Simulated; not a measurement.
Reaction (redistribution): `O[SiH2][SiH](F)S` + `OC[SiH](O)F` → `O[SiH2]C[SiH](O)F` + `O[SiH](F)S`

Computed with an electronic-structure code on PBE0-D4/def2-TZVP structures; ΔE is electronic, products minus reactants. CBS: MP2 limit from def2 TZ/QZ plus the TZ coupled-cluster correction, frozen cores. Functionals use def2-TZVPP. B3LYP here is the variant with VWN-RPA as its local correlation; programs differ in this. One conformer a species, not always the lowest.

`O[SiH2][SiH](F)S`:

Z-matrix (Å, degrees):
```
Si
Si 1 2.348
O 1 1.651 2 108.0
H 1 1.482 2 112.3 3 -117.3
H 1 1.491 2 108.5 3 122.1
S 2 2.136 1 103.9 3 -54.6
F 2 1.604 1 111.7 3 -175.1
H 2 1.484 1 115.5 3 63.0
H 3 0.960 1 116.8 2 45.3
H 6 1.343 2 95.9 1 150.5
```

`OC[SiH](O)F`:

Cartesian coordinates in Å:
```
O 1.534 -0.551 0.458
C 0.450 0.280 0.889
Si -0.925 0.139 -0.377
O -0.340 0.474 -1.861
F -1.398 -1.393 -0.304
H 1.262 -1.468 0.554
H 0.838 1.302 0.919
H 0.132 0.036 1.910
H -2.117 0.986 -0.165
H 0.564 0.195 -2.025
```

`O[SiH2]C[SiH](O)F`:

```xyz
13

O     0.015    1.679   -0.838
Si   -1.167    0.920    0.058
C    -0.681   -0.872    0.088
Si    1.135   -1.164    0.366
O     2.027   -0.363   -0.733
F     1.456   -0.654    1.850
H    -0.055    2.626   -0.966
H    -2.493    1.133   -0.586
H    -1.218    1.493    1.428
H    -0.957   -1.330   -0.868
H    -1.256   -1.379    0.872
H     1.533   -2.585    0.312
H     1.661    0.495   -0.984
```

`O[SiH](F)S`:

Z-matrix (Å, degrees):
```
Si
F 1 1.594
S 1 2.124 2 107.3
O 1 1.624 2 112.2 3 -119.5
H 1 1.470 2 107.1 3 123.8
H 3 1.344 1 93.3 2 34.3
H 4 0.959 1 118.6 2 71.2
```

```
             level  ΔE (eV)  difference from CCSD(T)/CBS
          B3LYP-D4    -2.68                         0.14
           ωB97X-V    -2.70                         0.12
            B2PLYP    -2.78                         0.04
               PBE    -2.45                         0.37
            r2SCAN    -2.75                         0.07
              PBE0    -2.60                         0.22
SCS-MP2/def2-TZVPP    -2.88                        -0.06
   CCSD/def2-TZVPP    -2.82                         0.00
CCSD(T)/def2-TZVPP    -2.81                         0.01
    CCSD/CBS(def2)    -2.83                        -0.01
       CCSD(T)/CBS    -2.82                            0
```

Largest T1 diagnostic among the species: 0.012.

From PBE to PBE0 (25 % exact exchange), in def2-TZVPP and without D4, ΔE moves by −0.15 eV. The D4 term adds −0.04 eV with B3LYP and −0.02 eV with PBE0; it sums over pairs of atoms, weighted by their polarisabilities, and B3LYP, whose exchange is more repulsive, gets the larger term.

CCSD(T)/CBS has its own doubt, a few kJ/mol and more with outer-core shells, so smaller differences from it don't rank the levels.

Wall times of runs on species here (7 to 13 atoms): PBE0-D4/def2-TZVPP single point (4 runs), 2.7 to 4.8 s each on 2 to 4 threads, plus one NVIDIA H100 GPU for one of the runs; wB97X-V/def2-TZVPP single point (4 runs), 6 to 9.5 s each on 2 to 4 threads, plus one NVIDIA H100 GPU for one of the runs; PBE0-D4/def2-TZVP relaxation (4 runs), 28 to 51 s each on 2 to 4 threads, plus one NVIDIA H100 GPU for one of the runs; CCSD(T)/def2-TZVPP single point (4 runs), 8.5 s to 3.1 min each on 2 to 4 threads, plus one NVIDIA H100 GPU for one of the runs. They ran on various AMD EPYC and Arm Neoverse processors. The hosts and some GPUs were shared with other jobs. The program was a development build.
